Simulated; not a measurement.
Values are calculated unless marked as measured or tabulated.
Task: Successive ionisation energies (eV) of one element, from differences of total energies of ions in their ground configurations, starting at charge 58: 3979.4, 4046.5, 6639.7, 6802.5, 6966.6, 7132.1, 7298.8, 7466.7, 7635.9, 7806.2, 7977.7. Level of theory: scalar-relativistic Kohn-Sham, SCAN, spin-unpolarised, spherical densities, finite nucleus; meta-GGA in the generalised Kohn-Sham scheme; Fermi nuclear charge, rms radius 5.7211 fm (a radial shooting solver on a logarithmic mesh with Libxc functionals). Which element is it?

Result: Radium (Z = 88). The first species listed is Ra58+ in [Ar] 3d10 4s2, the last Ra68+ in [Ar] 3d2.

Time and hardware: 12 timed runs behind this took 0.11 to 10 s of wall time each (median 0.14 s), on one thread (processor not recorded).
